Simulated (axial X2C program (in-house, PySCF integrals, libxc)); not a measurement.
## Ω levels of FmNC from open-shell CI on f11 s2

Calculated with an in-house all-electron X2C program for linear molecules (integrals from PySCF): two-component X2C with atomic mean-field Coulomb and Gaunt terms, basis Fm dyall-v3z, N dyall-av3z, C dyall-v3z (cores contracted in-house). Orbitals come from Hartree–Fock averaged over the configuration Fm f11 s2; CI then distributes these electrons over the f, s shells of Fm.

Fm–N–C held linear, bonds 2.237 and 1.170 Å (the second held) (near the minimum of the configuration average).

Active spinors (ω > 0):

| shell | ω | ε (eV) | character |
| --- | --- | --- | --- |
| f | 5/2 | -15.90 | 100% Fm f |
| f | 3/2 | -15.82 | 100% Fm f |
| f | 1/2 | -15.35 | 95% Fm f |
| f | 7/2 | -13.84 | 100% Fm f |
| f | 5/2 | -13.78 | 100% Fm f |
| f | 3/2 | -13.70 | 100% Fm f |
| f | 1/2 | -13.56 | 98% Fm f |

Filled shells are left out: they mix freely with the closed shells.

Lowest levels of this model:

| Ω | energy (cm⁻¹) | g∥ | μ (D) | configuration |
| --- | --- | --- | --- | --- |
| 1/2 | 0 | 1.20 | -4.90 | 100% f11 s2 |
| 3/2 | 63 | 3.59 | -4.89 | 100% f11 s2 |
| 11/2 | 109 | 13.08 | -4.90 | 100% f11 s2 |
| 5/2 | 151 | 5.96 | -4.88 | 100% f11 s2 |
| 13/2 | 173 | 15.50 | -4.92 | 100% f11 s2 |
| 9/2 | 180 | 10.68 | -4.88 | 100% f11 s2 |
| 7/2 | 205 | 8.32 | -4.87 | 100% f11 s2 |
| 15/2 | 814 | 17.84 | -4.84 | 100% f11 s2 |
| 9/2 | 11091 | 10.16 | -4.91 | 100% f11 s2 |
| 7/2 | 11255 | 7.78 | -4.91 | 100% f11 s2 |
| 1/2 | 11532 | 1.06 | -4.91 | 100% f11 s2 |
| 5/2 | 11540 | 5.47 | -4.88 | 100% f11 s2 |
| 3/2 | 11586 | 3.22 | -4.89 | 100% f11 s2 |
| 11/2 | 12253 | 12.61 | -4.93 | 99% f11 s2 |
| 3/2 | 12434 | 3.39 | -4.88 | 99% f11 s2 |
| 1/2 | 12440 | 1.12 | -4.88 | 99% f11 s2 |
| 5/2 | 12463 | 5.63 | -4.88 | 99% f11 s2 |
| 7/2 | 12478 | 7.70 | -4.88 | 99% f11 s2 |
| 9/2 | 12494 | 9.95 | -4.88 | 99% f11 s2 |
| 13/2 | 12953 | 14.32 | -4.86 | 99% f11 s2 |
| 11/2 | 13006 | 11.45 | -4.87 | 100% f11 s2 |
| 1/2 | 13009 | 1.14 | -4.89 | 100% f11 s2 |
| 3/2 | 13120 | 3.36 | -4.88 | 100% f11 s2 |
| 5/2 | 13221 | 5.52 | -4.88 | 100% f11 s2 |
| 9/2 | 13249 | 9.82 | -4.87 | 100% f11 s2 |
| 7/2 | 13265 | 7.72 | -4.88 | 100% f11 s2 |

g∥ is the magnitude of 2⟨Lz + ge Sz⟩ for the +Ω component. μ is positive if the C end is positive.

(1) From Ω and g∥ of the lowest level, whose 2⟨Lz + ge Sz⟩ is positive, find ⟨Sz⟩ and ⟨Lz⟩ (ge = 2.0023).

Occupations of the active spinors in the lowest level by ω, shell by shell in order of energy: -7/2: 0.82; -5/2: 0.98 0.41; -3/2: 0.95 0.79; -1/2: 1.00 0.41 1.00; 1/2: 0.98 0.65 1.00; 3/2: 0.95 0.65; 5/2: 0.99 0.50; 7/2: 0.92. The leading determinant has weight 0.35 among 67.

This point took 4.4 s on 1 thread of Arm Neoverse V2, on a shared host.

Dynamic correlation is missing, so gaps between terms are too wide and other configurations may lie lower; the lowest level listed is that of this model, not necessarily the ground state. At most 4 roots were kept for each Ω > 0 (twice that for Ω = 0) within 2.2 eV of the lowest, so higher up levels can be missing between those listed; levels with Ω > 0 are doubly degenerate and listed once, Ω = 0 levels singly. Along the bond the averaged SCF switches between close solutions, so this one may not be the lowest. The molecule was held linear; bending was not examined.

Results:

(1) Ω = ⟨Lz⟩ + ⟨Sz⟩ = 1/2 and ⟨Lz⟩ + ge⟨Sz⟩ = 0.600, so ⟨Sz⟩ = 0.10 and ⟨Lz⟩ = 0.40.
